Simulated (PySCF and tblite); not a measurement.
Computed ¹H and ¹³C shifts (ppm) of 5 molecules with 5 carbons each, averaged over conformers at 298.15 K: GIAO PBE0/pcSseg-1 on PBE0-D3(BJ)/def2-SVP geometries, unscaled, against TMS (¹H), TMS (¹³C) at the same level; H on other atoms than carbon is left out (PySCF, tblite).

P. ¹H: 9.70 (1H), 7.53 (1H), 7.37 (1H), 6.72 (1H) ¹³C: 180.0 (1C), 157.4 (1C), 151.1 (1C), 123.2 (1C), 118.0 (1C)
Q. ¹H: 9.82 (1H), 7.61 (1H), 7.59 (1H), 7.24 (1H) ¹³C: 182.8 (1C), 152.2 (1C), 143.3 (1C), 139.2 (1C), 132.5 (1C)
R. ¹H: 9.53 (1H), 6.92 (1H), 6.85 (1H), 6.43 (1H) ¹³C: 180.7 (1C), 136.0 (1C), 127.2 (1C), 122.6 (1C), 116.5 (1C)
S. ¹H: 2.38 (2H), 2.02 (2H), 1.91 (1H) ¹³C: 130.8 (1C), 84.1 (1C), 76.2 (1C), 36.4 (1C), 14.0 (1C)
T. ¹H: 2.39 (2H), 2.20 (2H), 2.02 (1H) ¹³C: 122.8 (1C), 83.3 (1C), 77.9 (1C), 18.4 (1C), 18.4 (1C)

The molecules:
1. C5H4O2, SMILES O=Cc1ccco1
2. C₅H₄OS, SMILES O=Cc1cccs1
3. C5H5F3, SMILES C#CCCC(F)(F)F
4. C₅H₅N, SMILES C#CCCC#N
5. C₅H₅NO, SMILES O=Cc1ccc[nH]1

Task: Which spectrum belongs to which molecule?

Result: P is 1; Q is 2; R is 5; S is 3; T is 4.

Assigned:
1. [O:1]=[CH:2][c:3]1[cH:4][cH:5][cH:6][o:7]1: ¹³C: 180.0 (C2), 157.4 (C3), 151.1 (C6), 123.2 (C4), 118.0 (C5) ppm.
2. [O:1]=[CH:2][c:3]1[cH:4][cH:5][cH:6][s:7]1: ¹³C: 182.8 (C2), 152.2 (C3), 143.3 (C6), 139.2 (C4), 132.5 (C5) ppm.
3. [CH:1]#[C:2][CH2:3][CH2:4][C:5]([F:6])([F:7])[F:8]: ¹³C: 130.8 (C5), 84.1 (C2), 76.2 (C1), 36.4 (C4), 14.0 (C3) ppm.
4. [CH:1]#[C:2][CH2:3][CH2:4][C:5]#[N:6]: ¹³C: 122.8 (C5), 83.3 (C2), 77.9 (C1), 18.4 (C4), 18.4 (C3) ppm.
5. [O:1]=[CH:2][c:3]1[cH:4][cH:5][cH:6][nH:7]1: ¹³C: 180.7 (C2), 136.0 (C3), 127.2 (C6), 122.6 (C4), 116.5 (C5) ppm.

Unscaled shifts at such levels can be off by 15 ppm or more for ¹³C and 0.8 ppm for ¹H.

For scale, the study of O=Cc1ccco1 took 46 s on 1 thread of Arm Neoverse V2, on a host shared with other jobs (rough), launched as `OMP_NUM_THREADS=1 python ens_run.py task.json out`.
